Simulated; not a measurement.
The numbers below are computed, except where a source is named.
Species: Rf3+. Configuration: [Rn] 5f14 7s1 (the NIST ground configuration).

Code: a radial shooting solver on a logarithmic mesh with Libxc functionals. Model: Dirac Kohn-Sham, HCTH/407, spin-unpolarised, spherical densities, finite nucleus; Fermi nuclear charge, rms radius 5.95 fm (estimated from 0.836 A^(1/3) + 0.57 fm).

Energy parts (eV):
total: -1053883.04
kinetic: 1397582.72
electron-nucleus: -2817277.49
Hartree: 382778.58
exchange-correlation: -16966.84

Orbitals (lengths in bohr, moments of r in powers of bohr; <r^-3> diverges for s and p1/2; r(max) is where P^2 peaks):
| orbital | occ. | eigenvalue (eV) | r(max) | <r^-3> | <r^4> | small-component weight |
|---|---|---|---|---|---|---|
| 1s1/2 | 2 | -157111.4 | 0.006360 | - | 9.906e-08 | 1.71e-01 |
| 2s1/2 | 2 | -30864.68 | 0.03979 | - | 0.00001250 | 4.13e-02 |
| 2p1/2 | 2 | -29962.32 | 0.02713 | - | 6.792e-06 | 4.17e-02 |
| 2p3/2 | 4 | -22772.94 | 0.03777 | 55710 | 0.00001645 | 3.32e-02 |
| 3s1/2 | 2 | -8110.069 | 0.1133 | - | 0.0004450 | 1.44e-02 |
| 3p1/2 | 2 | -7680.766 | 0.1038 | - | 0.0003660 | 1.45e-02 |
| 3p3/2 | 4 | -5971.438 | 0.1247 | 14610 | 0.0006937 | 1.19e-02 |
| 3d3/2 | 4 | -5296.278 | 0.09480 | 2636 | 0.0004244 | 1.18e-02 |
| 3d5/2 | 6 | -4978.206 | 0.1001 | 1867 | 0.0005038 | 1.12e-02 |
| 4s1/2 | 2 | -2231.512 | 0.2510 | - | 0.008529 | 5.49e-03 |
| 4p1/2 | 2 | -2027.545 | 0.2456 | - | 0.008372 | 5.41e-03 |
| 4p3/2 | 4 | -1554.759 | 0.2845 | 4127 | 0.01465 | 4.42e-03 |
| 4d3/2 | 4 | -1233.875 | 0.2706 | 717.9 | 0.01432 | 4.21e-03 |
| 4d5/2 | 6 | -1151.922 | 0.2811 | 492.1 | 0.01653 | 3.99e-03 |
| 4f5/2 | 6 | -728.5382 | 0.2325 | 130.2 | 0.01459 | 3.64e-03 |
| 4f7/2 | 8 | -705.2111 | 0.2370 | 119.6 | 0.01561 | 3.55e-03 |
| 5s1/2 | 2 | -550.5469 | 0.5061 | - | 0.1333 | 1.97e-03 |
| 5p1/2 | 2 | -463.6399 | 0.5140 | - | 0.1506 | 1.87e-03 |
| 5p3/2 | 4 | -336.6554 | 0.5901 | 1099 | 0.2677 | 1.48e-03 |
| 5d3/2 | 4 | -209.5703 | 0.6189 | 166.7 | 0.3925 | 1.25e-03 |
| 5d5/2 | 6 | -190.9946 | 0.6420 | 111.6 | 0.4623 | 1.16e-03 |
| 5f5/2 | 6 | -48.3189 | 0.7330 | 17.85 | 1.911 | 7.03e-04 |
| 5f7/2 | 8 | -45.2706 | 0.7486 | 15.90 | 2.183 | 6.69e-04 |
| 6s1/2 | 2 | -105.8172 | 1.047 | - | 2.984 | 4.97e-04 |
| 6p1/2 | 2 | -78.4757 | 1.122 | - | 4.449 | 4.12e-04 |
| 6p3/2 | 4 | -57.2247 | 1.332 | 171.6 | 9.279 | 2.84e-04 |
| 6d3/2 | 0 | -27.8240 | 1.705 | 14.37 | 37.54 | 1.44e-04 |
| 6d5/2 | 0 | -26.2693 | 1.794 | 9.230 | 45.95 | 1.29e-04 |
| 6f5/2 | 0 | -10.3331 | 3.994 | 0.3746 | 674.6 | 2.70e-05 |
| 6f7/2 | 0 | -10.2687 | 4.023 | 0.3672 | 694.5 | 2.74e-05 |
| 7s1/2 | 1 | -27.8703 | 2.474 | - | 97.58 | 8.94e-05 |
| 7p1/2 | 0 | -21.8524 | 2.867 | - | 172.7 | 6.64e-05 |
| 7p3/2 | 0 | -18.8168 | 3.392 | 26.71 | 285.9 | 5.27e-05 |

The highest occupied level is 7s1/2 at -27.870 eV. For comparison, the ionisation energy in NIST's Atomic Spectra Database is 31.87 eV (theoretical). In exact Kohn-Sham theory the highest level is minus the ionisation energy, but local and semilocal functionals leave it too shallow, through self-interaction and a potential that decays too fast; potentials with the right tail come closer. Summed over all electrons, <r^2> = 50.99 bohr^2, which gives a Langevin (diamagnetic) susceptibility term of -40.4 x 10^-6 cm^3/mol. The density falls to 0.001 e/bohr^3 at r = 3.83 bohr.

Beside tabulated values, note that spin-unpolarised runs miss the spin-polarisation part of the exchange energy of open shells.

The calculation behind this took 0.25 s (wall time) on one thread (processor not recorded).
